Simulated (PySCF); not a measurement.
**How methods differ on the fine-structure interval of Rf(99+)**

Rf(99+) [He] 2s2 2p1 [2p1/2^1, M_J = 1/2] → Rf(99+) [He] 2s2 2p1 [2p3/2^1, M_J = 3/2], as a difference of total energies. Computed with PySCF 2.14 in an even-tempered Gaussian basis (16 s from 110 bohr⁻², ratio 2.4; 14 p from 150 bohr⁻², ratio 2.4; 5 d from 460 bohr⁻², ratio 2.6; 4 f from 700 bohr⁻², ratio 2.6), with the two-component X2C-1e Hamiltonian. Correlated levels: nothing frozen; the 26 highest virtual spinors dropped. "Screened" scales the spin-orbit matrix elements by Boettger's factors to mimic the two-electron term; Breit and QED terms are absent.

```tsv
method	fine-structure interval (cm⁻¹)
GHF (screened spin-orbit)	61743000
GMP2 (screened spin-orbit)	61712000
GHF (bare spin-orbit)	63369000
```
